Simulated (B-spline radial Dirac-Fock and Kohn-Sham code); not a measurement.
## X-ray scattering factor of Cm⁷⁸⁺

System: the Cm⁷⁸⁺ ion, 1s2 2s2 2p6 3s2 3p6.

Calculated with an atomic code on a B-spline grid, using relativistic Hartree-Fock (Dirac-Fock) wave functions, averaged over the configuration. f₀ is the Fourier transform of the spherical electron density, S the Waller-Hartree incoherent function, and s = sin θ/λ.

```
s (Å⁻¹)      f₀       S
      0  18.000   0.000
   0.05  17.997   0.004
    0.1  17.986   0.016
   0.15  17.969   0.035
    0.2  17.945   0.062
   0.25  17.914   0.097
    0.3  17.877   0.139
   0.35  17.832   0.189
    0.4  17.781   0.246
   0.45  17.724   0.310
    0.5  17.660   0.381
    0.6  17.514   0.542
    0.7  17.344   0.729
    0.8  17.151   0.937
    0.9  16.936   1.166
      1  16.702   1.413
    1.1  16.449   1.676
    1.2  16.179   1.951
    1.4  15.596   2.532
    1.6  14.967   3.137
    1.8  14.306   3.751
      2  13.628   4.361
    2.5  11.942   5.812
      3  10.393   7.106
    3.5   9.078   8.229
      4   8.025   9.190
      5   6.598  10.701
      6   5.727  11.815
```

f₀ starts at the number of electrons, 18, and has fallen to half at s ≈ 3.54 Å⁻¹. The sum of ⟨r²⟩ over the electrons is 0.1871 bohr².
